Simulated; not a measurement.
Reactions of C₂H₈ClNOSi (`CC[Si](N)(O)Cl`).

Program: an electronic-structure code. Geometries: PBE0-D4/def2-TZVP. ΔE: electronic, gas phase. CCSD(T)/CBS adds triple-zeta CCSD(T) − MP2 to the extrapolated MP2 energy (def2 sets, frozen cores). This one scheme is used for every species. DFT in def2-TZVPP. Elements past krypton have def2 core potentials. For Sb outer-core shells are correlated without core-valence functions, which leaves a few kJ/mol of doubt a bond. Each species was taken in one conformer, which may not be the lowest.

```csv
reaction,MP2/CBS(def2) (kJ/mol),B2PLYP (kJ/mol),CCSD(T)/CBS(def2) (kJ/mol)
`CC[Si](N)(O)Cl` + stibine → `N[Si](O)(Cl)[SbH2]` + ethane,-35,-27,-29
`CC[Si](N)(O)Cl` + `C=COC` → `C=COCC` + `C[Si](N)(O)Cl`,-23,-24,-23
`CC[Si](N)(O)Cl` + `[SiH3]SS` → `CCSS[SiH3]` + `N[SiH](O)Cl`,27,30,31
`CC[Si](N)(O)Cl` + `[OH][Al]([F])[Cl]` → `C[O][Al]([F])[Cl]` + `C[Si](N)(O)Cl`,56,43,51
`CC[Si](N)(O)Cl` + `NCN` → `CCNCN` + `N[SiH](O)Cl`,72,66,69
```

Largest T1 diagnostic: 0.014, for `[SbH3]`.

Wall-clock times of runs on species here: PBE0-D4/def2-TZVP vibrational analysis (13 runs), 3.5 s to 9.5 min each. They ran on 2 to 4 threads of various AMD EPYC, Arm Neoverse and Intel Xeon processors (where recorded), plus one NVIDIA H100 GPU for one of the runs. Some shared hosts and GPUs; development build.
